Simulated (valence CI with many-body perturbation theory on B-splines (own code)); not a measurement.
# E1 line list for Sg75+

Level of theory: valence CI with perturbative core correlation (CI+MBPT): three valence electrons over a frozen Dirac-Fock core [Ar] 3d10, a basis of 11 s, 11 p, 9 d, 7 f, 5 g, 2 h, 1 i functions for each j, with the one-electron correlation potential Σ1 (screened to all orders), the two-electron term Σ2, the three-electron term Σ3, Breit, model QED; selected single and double excitations, second order for the rest (own B-spline code, finite nucleus).

The last digits are not significant, and no measured levels were compared; by estimate large intervals hold to a few tenths of a per cent, small ones and those within an open d or f shell to about a per cent.

Lines 51 to 100 of 279 in falling wavelength, among levels below 2213.7 eV, chosen from the strongest by gf and those to the six lowest levels. Wavelengths and rates use the calculated energies. Electric multipoles are in the length gauge, E1 and E2 with the static RPA response of the core. Weak lines are less certain than strong ones. Lines between different terms over intervals too small for the method are left out, as are lines whose strength nearly cancels. The highest levels of a list are the least certain.

Levels are named by their leading jj configuration (3d3/2^4 stands for four electrons in 3d with j = 3/2), which in mixed levels can hold well under half, so a name can repeat and another be missing. Letters in brackets count levels of one name in rising energy.

```
λ vac (Å)                          Upper                       Lower   A (s⁻¹)  S (a.u.)
    58.01      (4p1/2 4p3/2 4d5/2) J=9/2      (4s 4p3/2 4d5/2) J=9/2  7.16e+10  6.89e-02
    57.94  (4p1/2 4p3/2 4d3/2) J=5/2 [b]      (4s 4p3/2 4d3/2) J=7/2  1.21e+11  6.98e-02
    56.63  (4p1/2 4p3/2 4d3/2) J=3/2 [b]  (4s 4p3/2 4d3/2) J=5/2 [a]  7.73e+10  2.77e-02
    55.05          (4p1/2^2 4p3/2) J=3/2  (4s 4p1/2 4p3/2) J=3/2 [a]  4.17e+10  1.37e-02
    52.55     (4s 4p1/2 4d3/2) J=3/2 [a]  (4s 4p1/2 4p3/2) J=3/2 [b]  5.10e+10  1.46e-02
    49.90  (4p1/2 4p3/2 4d3/2) J=5/2 [a]       (4p1/2 4p3/2^2) J=5/2  4.63e+10  1.70e-02
    49.49         (4s 4p1/2 4d3/2) J=5/2  (4s 4p1/2 4p3/2) J=3/2 [b]  1.47e+10  5.29e-03
    48.72     (4s 4p1/2 4d3/2) J=3/2 [a]      (4s 4p1/2 4p3/2) J=5/2  1.77e+10  4.04e-03
    46.92          (4p1/2^2 4d3/2) J=3/2       (4p1/2^2 4p3/2) J=3/2  9.02e+10  1.84e-02
    46.08         (4s 4p1/2 4d3/2) J=5/2      (4s 4p1/2 4p3/2) J=5/2  6.27e+10  1.82e-02
    46.01     (4s 4p1/2 4d3/2) J=3/2 [a]  (4s 4p1/2 4p3/2) J=3/2 [a]  1.69e+10  3.24e-03
    45.55         (4s 4p1/2 4d3/2) J=1/2  (4s 4p1/2 4p3/2) J=3/2 [b]  5.68e+09  5.30e-04
    44.78     (4s 4p1/2 4d3/2) J=3/2 [b]  (4s 4p1/2 4p3/2) J=3/2 [b]  1.24e+10  2.20e-03
    43.65         (4s 4p1/2 4d3/2) J=5/2  (4s 4p1/2 4p3/2) J=3/2 [a]  1.41e+09  3.46e-04
    43.65             (4s^2 4d3/2) J=3/2          (4s^2 4p3/2) J=3/2  3.50e+10  5.75e-03
    41.98     (4s 4p1/2 4d3/2) J=3/2 [b]      (4s 4p1/2 4p3/2) J=5/2  7.16e+08  1.05e-04
    40.56         (4s 4p1/2 4d3/2) J=1/2  (4s 4p1/2 4p3/2) J=3/2 [a]  1.82e+10  1.20e-03
    39.95     (4s 4p1/2 4d3/2) J=3/2 [b]  (4s 4p1/2 4p3/2) J=3/2 [a]  3.56e+10  4.48e-03
    38.33     (4s 4p1/2 4f7/2) J=7/2 [b]  (4s 4p1/2 4d5/2) J=5/2 [b]  5.08e+11  1.13e-01
    38.30         (4s 4p1/2 4f7/2) J=5/2      (4s 4p1/2 4d5/2) J=3/2  6.29e+11  1.05e-01
    38.02         (4s 4p1/2 4f7/2) J=5/2  (4s 4p1/2 4d5/2) J=5/2 [b]  1.03e+11  1.68e-02
    37.87             (4s^2 4f7/2) J=7/2          (4s^2 4d5/2) J=5/2  6.50e+11  1.39e-01
    37.81          (4p1/2^2 4f7/2) J=7/2       (4p1/2^2 4d5/2) J=5/2  4.81e+11  1.03e-01
    37.77     (4s 4p1/2 4f7/2) J=7/2 [a]  (4s 4p1/2 4d5/2) J=5/2 [a]  5.79e+11  1.23e-01
    37.68         (4s 4p1/2 4f7/2) J=9/2      (4s 4p1/2 4d5/2) J=7/2  4.82e+11  1.27e-01
    37.23     (4s 4p1/2 4f7/2) J=7/2 [b]      (4s 4p1/2 4d5/2) J=7/2  7.80e+10  1.59e-02
    32.54     (4s 4p1/2 4d5/2) J=5/2 [a]  (4s 4p1/2 4p3/2) J=3/2 [b]  1.81e+10  1.84e-03
    32.22     (4s 4p3/2 4d5/2) J=3/2 [a]          (4s 4p3/2^2) J=3/2  5.92e+11  3.91e-02
    31.71     (4s 4p3/2 4d5/2) J=3/2 [a]          (4s 4p3/2^2) J=1/2  1.99e+11  1.25e-02
    31.44     (4s 4p3/2 4d5/2) J=5/2 [a]  (4s 4p1/2 4f5/2) J=5/2 [b]  1.25e+11  1.15e-02
    31.30  (4p1/2 4p3/2 4d5/2) J=5/2 [a]       (4p1/2 4p3/2^2) J=5/2  4.86e+11  4.42e-02
    31.04     (4s 4p1/2 4d5/2) J=5/2 [a]      (4s 4p1/2 4p3/2) J=5/2  5.01e+10  4.43e-03
    31.03  (4p1/2 4p3/2 4d5/2) J=3/2 [a]       (4p1/2 4p3/2^2) J=3/2  8.65e+11  5.10e-02
    30.85         (4s 4p1/2 4d5/2) J=3/2      (4s 4p1/2 4p3/2) J=1/2  1.24e+12  7.20e-02
    30.81     (4s 4p3/2 4d5/2) J=7/2 [a]  (4s 4p1/2 4f5/2) J=5/2 [b]  1.88e+11  2.17e-02
    30.80     (4s 4p1/2 4d5/2) J=5/2 [b]  (4s 4p1/2 4p3/2) J=3/2 [b]  1.22e+12  1.06e-01
    30.62         (4s 4p1/2 4d5/2) J=3/2  (4s 4p1/2 4p3/2) J=3/2 [b]  3.64e+11  2.06e-02
    30.56  (4p1/2 4p3/2 4d5/2) J=5/2 [a]       (4p1/2^2 4f5/2) J=5/2  3.33e+11  2.82e-02
    30.50         (4s 4p1/2 4f5/2) J=3/2  (4s 4p1/2 4d3/2) J=3/2 [b]  2.23e+11  1.25e-02
    30.45          (4p1/2^2 4d5/2) J=5/2       (4p1/2^2 4p3/2) J=3/2  1.35e+12  1.13e-01
    30.43  (4p1/2 4p3/2 4d5/2) J=3/2 [b]       (4p1/2 4p3/2^2) J=1/2  1.38e+12  7.68e-02
    30.41      (4p1/2 4p3/2 4d5/2) J=1/2       (4p1/2 4p3/2^2) J=1/2  1.73e+12  4.79e-02
    30.32     (4s 4p1/2 4f5/2) J=5/2 [b]  (4s 4p1/2 4d3/2) J=3/2 [b]  7.25e+11  5.99e-02
    30.32         (4s 4p3/2 4d5/2) J=1/2          (4s 4p3/2^2) J=1/2  1.85e+12  5.08e-02
    30.30     (4s 4p3/2 4d5/2) J=3/2 [b]          (4s 4p3/2^2) J=3/2  2.37e+11  1.30e-02
    30.26     (4s 4p3/2 4d5/2) J=5/2 [a]          (4s 4p3/2^2) J=5/2  1.04e+12  8.50e-02
    30.20  (4p1/2 4p3/2 4d5/2) J=5/2 [b]       (4p1/2 4p3/2^2) J=5/2  1.90e+11  1.55e-02
    30.16         (4s 4p1/2 4f5/2) J=3/2      (4s 4p1/2 4d3/2) J=1/2  8.09e+11  4.38e-02
    30.15  (4p1/2 4p3/2 4d5/2) J=7/2 [b]       (4p1/2 4p3/2^2) J=5/2  1.53e+12  1.65e-01
    30.13         (4s 4p1/2 4d5/2) J=7/2      (4s 4p1/2 4p3/2) J=5/2  1.41e+12  1.52e-01
```

Timing: the calculation behind this took 1.7 min of wall time on one thread of Arm Neoverse V2. The host was shared with other jobs.
